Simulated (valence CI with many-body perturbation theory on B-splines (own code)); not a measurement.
E1 transitions of Ac57+

Computed by configuration interaction combined with many-body perturbation theory (CI+MBPT): four valence electrons over a frozen Dirac-Fock core [Ar] 3d10, a basis of 11 s, 11 p, 9 d, 7 f, 5 g, 2 h, 1 i functions for each j, with the one-electron correlation potential Σ1 (screened to all orders), the two-electron term Σ2, the three-electron term Σ3, Breit, model QED; selected single and double excitations, second order for the rest (own B-spline code, finite nucleus).

No measured spectrum was set against this ion. As an estimate, large intervals hold to a few tenths of a per cent, small ones and those within an open d or f shell to about a per cent.

Lines 101 to 150 of 257 in falling wavelength, among levels below 70.709 Ry, chosen from the strongest by gf and those to the six lowest levels. Wavelengths and rates use the calculated energies. Electric multipoles are in the length gauge, E1 and E2 with the static RPA response of the core. Weak lines are less certain than strong ones. Lines between different terms over intervals too small for the method are left out, as are lines whose strength nearly cancels. The highest levels of a list are the least certain.

Levels are named by their leading jj configuration (3d3/2^4 stands for four electrons in 3d with j = 3/2), which in mixed levels can hold well under half, so a name can repeat and another be missing. Letters in brackets count levels of one name in rising energy.

```tsv
λ vac (nm)	Upper	Lower	A (s⁻¹)	log gf	Branch %
4.537	(4s 4p1/2 4p3/2 4d5/2) J=0	(4s 4p1/2 4p3/2^2) J=1 [a]	3.57e+11	-0.96	22.7
4.537	(4s 4p1/2 4p3/2 4d5/2) J=2 [b]	(4s 4p1/2 4p3/2^2) J=3	1.63e+11	-0.60	14.6
4.532	(4s^2 4p3/2 4d5/2) J=1	(4s^2 4p3/2^2) J=0	7.75e+11	-0.15	82.3
4.527	(4s 4p1/2 4p3/2 4d5/2) J=3 [d]	(4s 4p1/2 4p3/2^2) J=2 [b]	1.03e+12	0.35	34.0
4.524	(4s 4p1/2 4p3/2 4d5/2) J=2 [c]	(4s 4p1/2 4p3/2^2) J=1 [a]	4.26e+11	-0.18	15.8
4.515	(4s 4p1/2 4p3/2 4d5/2) J=2 [d]	(4s 4p1/2 4p3/2^2) J=1 [b]	8.75e+11	0.13	23.1
4.512	(4s 4p1/2 4p3/2 4d5/2) J=1 [b]	(4s 4p1/2 4p3/2^2) J=0	4.46e+11	-0.39	27.9
4.499	(4s 4p1/2 4p3/2 4d5/2) J=3 [a]	(4s 4p1/2 4p3/2^2) J=2 [a]	5.76e+11	0.09	59.3
4.484	(4s 4p1/2 4p3/2 4d5/2) J=2 [d]	(4s 4p1/2 4p3/2^2) J=2 [b]	1.68e+11	-0.60	4.4
4.454	(4s 4p1/2 4p3/2 4d5/2) J=2 [d]	(4s 4p1/2 4p3/2^2) J=1 [a]	3.24e+11	-0.32	8.5
4.445	(4s 4p1/2 4p3/2 4d5/2) J=3 [c]	(4s 4p1/2 4p3/2^2) J=3	2.86e+10	-1.23	0.9
4.414	(4s 4p1/2 4p3/2 4d5/2) J=4 [c]	(4s 4p1/2 4p3/2^2) J=3	6.77e+11	0.25	31.1
4.408	(4s^2 4p3/2 4d5/2) J=3	(4s^2 4p3/2^2) J=2	1.46e+12	0.48	98.7
4.407	(4s 4p1/2 4p3/2 4d5/2) J=3 [b]	(4s 4p1/2 4p3/2^2) J=2 [a]	3.77e+11	-0.11	28.7
4.399	(4s 4p1/2^2 4d5/2) J=2	(4s 4p1/2^2 4p3/2) J=2	1.01e+11	-0.83	15.8
4.398	(4s 4p1/2 4p3/2 4d5/2) J=1 [a]	(4s 4p1/2 4p3/2^2) J=2 [a]	1.01e+11	-1.05	9.6
4.342	(4s^2 4p3/2 4d5/2) J=1	(4s^2 4p3/2^2) J=2	1.30e+11	-0.96	13.8
4.332	(4s 4p1/2^2 4f5/2) J=2	(4s 4p1/2^2 4d3/2) J=2	8.64e+10	-0.92	12.1
4.312	(4s 4p1/2^2 4f5/2) J=3	(4s 4p1/2^2 4d3/2) J=2	4.51e+11	-0.06	83.8
4.280	(4s^2 4p1/2 4f5/2) J=3	(4s^2 4p1/2 4d3/2) J=2	4.47e+11	-0.07	96.8
4.265	(4s 4p1/2 4p3/2 4d5/2) J=3 [c]	(4s 4p1/2 4p3/2^2) J=2 [a]	4.28e+11	-0.09	14.1
4.256	(4s 4p1/2^2 4f5/2) J=2	(4s 4p1/2^2 4d3/2) J=1	5.47e+11	-0.13	76.7
4.229	(4s 4p1/2 4p3/2 4d5/2) J=3 [d]	(4s 4p1/2 4p3/2^2) J=3	1.00e+11	-0.73	3.3
4.165	(4s^2 4p1/2 4f5/2) J=2	(4s^2 4p1/2 4d3/2) J=2	7.15e+10	-1.03	15.4
3.988	(4s^2 4p1/2 4f7/2) J=3	(4s^2 4p1/2 4d3/2) J=2	8.83e+06	-4.83	0.0
3.762	(4s 4p1/2 4p3/2 4d3/2) J=4	(4s^2 4p1/2 4d5/2) J=3	3.84e+10	-1.14	61.5
3.570	(4p1/2^2 4p3/2^2) J=2	(4s^2 4p1/2 4d3/2) J=2	5.33e+07	-4.29	0.0
3.562	(4s^2 4p1/2 4f5/2) J=2	(4s 4p1/2^2 4p3/2) J=1	8.12e+10	-1.11	17.5
3.454	(4s^2 4p1/2 4f5/2) J=3	(4s 4p1/2^2 4p3/2) J=2	2.33e+08	-3.53	0.1
3.379	(4s^2 4p1/2 4f5/2) J=2	(4s 4p1/2^2 4p3/2) J=2	1.18e+09	-3.00	0.3
3.262	(4s^2 4p1/2 4f7/2) J=3	(4s 4p1/2^2 4p3/2) J=2	7.62e+09	-2.07	1.9
3.255	(4s 4p1/2 4p3/2^2) J=2 [a]	(4s^2 4p1/2 4p3/2) J=2	1.79e+10	-1.85	2.3
3.250	(4s 4p1/2 4p3/2 4d5/2) J=2 [a]	(4s^2 4p1/2 4d5/2) J=2	3.96e+11	-0.50	44.4
3.247	(4s 4p1/2 4p3/2 4d3/2) J=1 [a]	(4s^2 4p1/2 4d3/2) J=2	2.17e+10	-1.99	18.3
3.241	(4s 4p1/2 4p3/2 4d3/2) J=2 [a]	(4s^2 4p1/2 4d3/2) J=2	7.88e+10	-1.21	14.6
3.210	(4s 4p1/2 4p3/2 4d3/2) J=3 [a]	(4s^2 4p1/2 4d3/2) J=2	3.85e+10	-1.38	26.1
3.208	(4s 4p1/2 4p3/2^2) J=2 [a]	(4s^2 4p1/2 4p3/2) J=1	7.52e+11	-0.24	97.2
3.199	(4s 4p1/2 4p3/2 4d5/2) J=3 [a]	(4s^2 4p1/2 4d5/2) J=3	1.03e+11	-0.95	10.7
3.157	(4s 4p1/2 4p3/2^2) J=3	(4s^2 4p1/2 4p3/2) J=2	5.88e+11	-0.21	95.9
3.153	(4s 4p1/2 4p3/2 4d5/2) J=3 [b]	(4s^2 4p1/2 4d5/2) J=3	4.02e+11	-0.38	30.6
3.128	(4s 4p1/2 4p3/2 4d5/2) J=4 [b]	(4s^2 4p1/2 4d5/2) J=3	3.20e+11	-0.37	42.3
3.123	(4s 4p1/2 4p3/2 4d5/2) J=2 [b]	(4s^2 4p1/2 4d5/2) J=3	4.29e+11	-0.50	38.4
3.118	(4p1/2^2 4p3/2^2) J=2	(4s 4p1/2^2 4p3/2) J=1	1.34e+12	-0.01	53.1
3.082	(4s 4p3/2^3) J=2	(4s^2 4p3/2^2) J=2	2.56e+12	0.26	99.8
3.079	(4s 4p1/2 4p3/2 4d5/2) J=3 [c]	(4s^2 4p1/2 4d5/2) J=3	6.56e+10	-1.19	2.2
3.070	(4s 4p1/2 4p3/2 4d5/2) J=3 [c]	(4s^2 4p1/2 4d5/2) J=2	2.41e+12	0.38	79.6
3.064	(4s 4p1/2 4p3/2 4d5/2) J=4 [c]	(4s^2 4p1/2 4d5/2) J=3	1.46e+12	0.27	67.1
3.057	(4s 4p1/2 4p3/2 4d3/2) J=1 [d]	(4s^2 4p1/2 4d3/2) J=1	1.42e+12	-0.23	19.7
3.056	(4s 4p1/2 4p3/2^2) J=0	(4s^2 4p1/2 4p3/2) J=1	1.23e+12	-0.76	100.0
3.051	(4s 4p1/2 4p3/2 4d3/2) J=2 [b]	(4s^2 4p1/2 4d3/2) J=2	1.57e+12	0.04	67.0
```

The run behind this needed 3.9 min on one thread of Arm Neoverse V1. The host was shared with other jobs, which can slow a run.
